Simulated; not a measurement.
Input (CCSD(T)/aug-cc-pV(D+d)Z):
A basis named .json is the Basis Set Exchange file of that set.

Input:
```yaml
crystal:
  periodic: [false, false, false]
  atoms:
    - {symbol: Si, position_ang: [0.02215711, -0.33186367, -0.14374863]}
    - {symbol: O, position_ang: [1.57238867, -0.27774281, -0.21881858]}
    - {symbol: F, position_ang: [-0.64318888, -0.11153209, 1.35865699]}
    - {symbol: F, position_ang: [-0.78895656, 0.87464696, -0.94054261]}
basis:
  gaussian:
    orbitals: aug-cc-pV_D+d_Z.json
total_charge: -1
magnetization: {spin_polarized: true, initial_magnetization: 1}
correlation: {method: ccsd_t, electrons: outside_noble_gas}
output: {forces: true}
```

Output:

```
Functional definition: HF
integrals: 0.22 GiB planned
985 factors; integrals over basis functions are off by at most 3.2e-4 eV
mean field: 0.44 GiB planned
mean field evaluation 1: about -15313.6878 eV, gradient 2.5e1 eV
mean field evaluation 2: about -15313.7092 eV, gradient 2.5e1 eV
mean field evaluation 4: about -15316.6099 eV, gradient 3.0e0 eV
mean field evaluation 8: about -15316.7146 eV, gradient 2.3e-1 eV
mean field evaluation 16: about -15313.6868 eV, gradient 2.5e1 eV
mean field evaluation 32: about -15312.0829 eV, gradient 3.4e-4 eV
mean field evaluation 64: about -15316.7008 eV, gradient 8.3e-1 eV
mean field evaluation 96: about -15313.7126 eV, gradient 1.6e0 eV
mean field evaluation 128: about -15311.8726 eV, gradient 3.7e0 eV
mean field evaluation 160: about -15312.6727 eV, gradient 6.9e-1 eV
mean field evaluation 192: about -15312.7349 eV, gradient 3.0e-3 eV
mean field evaluation 224: about -15312.7363 eV, gradient 2.6e-2 eV
mean field evaluation 256: about -15313.8161 eV, gradient 2.5e-3 eV
mean field evaluation 288: about -15305.2357 eV, gradient 1.6e0 eV
mean field evaluation 320: about -15303.2957 eV, gradient 1.8e1 eV
mean field evaluation 352: about -15316.7155 eV, gradient 5.8e-3 eV
mean field evaluation 384: about -15315.0182 eV, gradient 8.4e0 eV
mean field evaluation 416: about -15305.0753 eV, gradient 3.2e-1 eV
mean field evaluation 448: about -15305.1087 eV, gradient 2.0e-3 eV
mean field evaluation 480: about -15311.9354 eV, gradient 3.4e0 eV
mean field evaluation 512: about -15312.0619 eV, gradient 1.8e-2 eV
mean field evaluation 544: about -15312.0688 eV, gradient 4.2e-3 eV
mean field -15316.71553556 eV, -562.8789138891 hartree, gradient 2.4e-6 eV, S^2 0.756378; 7 other end points of the search recorded, 0 dependent functions left out
determinant -15316.71553556 eV, -562.8789138891 hartree, with singles and doubles -15336.02578003 eV, -563.5885522846 hartree
determinant -15313.81606925 eV, -562.7723604676 hartree, with singles and doubles -15332.44210432 eV, -563.4568546313 hartree
determinant -15312.08288355 eV, -562.7086670681 hartree, with singles and doubles -15329.91904351 eV, -563.3641338567 hartree
8 core orbitals not correlated
reference -15316.71553556 eV, -562.8789138891 hartree; 13, 12 occupied and 80, 81 virtual orbitals, 985 factors
densities: 1.34 GiB planned
second order -19.29766112 eV of doubles, -0.00000000 eV of singles
coupled cluster: 0.88 GiB planned
cycle   1  -19.29223508 eV  change   -3.8e-1 eV  update   3.8e-2
cycle   2  -19.34381212 eV  change   -5.2e-2 eV  update   9.9e-3
cycle   3  -19.34616136 eV  change   -2.3e-3 eV  update   6.9e-3
cycle   4  -19.34874078 eV  change   -2.6e-3 eV  update   2.1e-3
cycle   5  -19.34946694 eV  change   -7.3e-4 eV  update   1.2e-3
cycle   6  -19.34952131 eV  change   -5.4e-5 eV  update   5.2e-4
cycle   7  -19.34969034 eV  change   -1.7e-4 eV  update   2.6e-4
cycle   8  -19.34973394 eV  change   -4.4e-5 eV  update   1.3e-4
cycle   9  -19.34973117 eV  change    2.8e-6 eV  update   6.4e-5
cycle  10  -19.34973768 eV  change   -6.5e-6 eV  update   2.9e-5
cycle  11  -19.34973399 eV  change    3.7e-6 eV  update   1.3e-5
cycle  12  -19.34973261 eV  change    1.4e-6 eV  update   6.1e-6
cycle  13  -19.34973337 eV  change   -7.6e-7 eV  update   2.4e-6
cycle  14  -19.34973345 eV  change   -8.0e-8 eV  update   1.1e-6
perturbative correction -0.57020509 eV, -0.0209546504 hartree
the calculation of the forces begins
Total energy: -15336.63547410 eV, -563.6109581282 hartree
Atom 0 at     0.022157    -0.331864    -0.143749 Å, force    -0.447020    -0.369834    -0.130289 eV/Å
Atom 1 at     1.572389    -0.277743    -0.218819 Å, force     1.140699    -0.069972    -0.102332 eV/Å
Atom 2 at    -0.643189    -0.111532     1.358657 Å, force    -0.319928     0.037837     0.540783 eV/Å
Atom 3 at    -0.788957     0.874647    -0.940543 Å, force    -0.373751     0.401968    -0.308161 eV/Å
Dipole moment:    -0.547927     0.094202     0.075143 e Å
```
